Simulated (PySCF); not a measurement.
C5H6N, doublet, geometry from GFN2-xTB of the parent state (a state made from the parent by changing its charge; the spin is typed, not shown lowest); PySCF with PBE/STO-3G.

The PySCF input:
```python
from pyscf import gto, scf, dft

mol = gto.M(
    atom='''
C     1.415049   -0.016651    0.025400
C     0.727510    1.192714    0.019921
C    -0.652788    1.179944   -0.005021
N    -1.308963    0.015402   -0.023495
C    -0.680123   -1.164260   -0.018905
C     0.699499   -1.209505    0.005694
H     2.494384   -0.029351    0.044773
H     1.256347    2.132614    0.034818
H    -1.236616    2.088810   -0.010348
H    -2.327549    0.027388   -0.041779
H    -1.284983   -2.059139   -0.034914
H     1.206275   -2.161591    0.009385
''',
    basis='sto-3g',
    charge=0,
    spin=1,
    verbose=4,
)

mf = dft.ROKS(mol)
mf.xc = 'pbe'
mf.kernel()
```

Predict the main parts of the log of this PySCF run.


```
PySCF version 2.14.0

[INPUT] verbose = 4
[INPUT] num. atoms = 12
[INPUT] num. electrons = 43
[INPUT] charge = 0
[INPUT] spin (= nelec alpha-beta = 2S) = 1
[INPUT] symmetry False subgroup None
[INPUT] Mole.unit = angstrom
[INPUT] Symbol           X                Y                Z      unit          X                Y                Z       unit  Magmom
[...]
nuclear repulsion = 217.271441624013
number of shells = 24
number of NR pGTOs = 108
number of NR cGTOs = 36
basis = sto-3g
ecp = {}

******** <class 'pyscf.dft.roks.ROKS'> ********
method = ROKS
initial guess = minao
damping factor = 0
level_shift factor = 0
DIIS = <class 'pyscf.scf.diis.CDIIS'>
diis_start_cycle = 1
diis_space = 8
diis_damp = 0
SCF conv_tol = 1e-09
SCF conv_tol_grad = None
SCF max_cycles = 50
direct_scf = True
direct_scf_tol = 1e-13
num. doubly occ = 21  num. singly occ = 1
XC library pyscf.dft.libxc version 7.1.2
    S. Lehtola, C. Steigemann, M. J. T. Oliveira, and M. A. L. Marques,  SoftwareX 7, 1–5 (2018)
XC functionals = pbe
    J. P. Perdew, K. Burke, and M. Ernzerhof,  Phys. Rev. Lett. 77, 3865 (1996)
    J. P. Perdew, K. Burke, and M. Ernzerhof,  Phys. Rev. Lett. 78, 1396 (1997)
    J. P. Perdew, K. Burke, and M. Ernzerhof,  Phys. Rev. Lett. 77, 3865 (1996)
    J. P. Perdew, K. Burke, and M. Ernzerhof,  Phys. Rev. Lett. 78, 1396 (1997)
radial grids:
    Treutler-Ahlrichs [JCP 102, 346 (1995); DOI:10.1063/1.469408] (M4) radial grids

becke partition: Becke, JCP 88, 2547 (1988); DOI:10.1063/1.454033
pruning grids: <function nwchem_prune>
grids dens level: 3
symmetrized grids: False
atomic radii adjust function: <function treutler_atomic_radii_adjust>
small_rho_cutoff = 0
Set gradient conv threshold to 3.16228e-05
tot grids = 143344
init E= -246.544716831382
[...]
cycle= 1 E= -245.373636562913  delta_E= 1.17  |g|= 0.297  |ddm|= 3.56
[...]
cycle= 2 E= -245.266125773877  delta_E= 0.108  |g|= 0.576  |ddm|= 0.999
[...]
cycle= 3 E= -245.397854468865  delta_E= -0.132  |g|= 0.169  |ddm|= 0.835
[...]
cycle= 4 E= -245.40874875138  delta_E= -0.0109  |g|= 0.0207  |ddm|= 0.199
[...]
cycle= 5 E= -245.408868502755  delta_E= -0.00012  |g|= 0.00766  |ddm|= 0.0253
[...]
cycle= 6 E= -245.408886248291  delta_E= -1.77e-05  |g|= 0.00115  |ddm|= 0.00719
[...]
cycle= 7 E= -245.408886677095  delta_E= -4.29e-07  |g|= 0.00065  |ddm|= 0.00203
[...]
cycle= 8 E= -245.408886814634  delta_E= -1.38e-07  |g|= 7.47e-05  |ddm|= 0.000623
[...]
cycle= 9 E= -245.408886817132  delta_E= -2.5e-09  |g|= 2.47e-05  |ddm|= 0.000143
[...]
cycle= 10 E= -245.408886817293  delta_E= -1.61e-10  |g|= 1.61e-05  |ddm|= 0.000112
[...]
Extra cycle  E= -245.40888681565  delta_E= 1.64e-09  |g|= 6.21e-05  |ddm|= 0.000218
converged SCF energy = -245.40888681565
```
